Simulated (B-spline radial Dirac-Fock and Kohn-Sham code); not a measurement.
Method: Dirac-Fock energy differences between relaxed states, corrected for Breit and QED terms. Computed with a radial finite-basis atomic code. Free neutral atoms.

Question: Order these X-ray lines by photon energy, lowest first.
A. Pd Lβ3
B. Rn Mα1
C. Am Mα1
D. Mo Lα2
E. Sr Lβ6
F. No Mζ2

Answer: E (1898.8 eV), D (2291.3 eV), B (2663.5 eV), A (3076.2 eV), F (3135.5 eV), C (3444.8 eV).
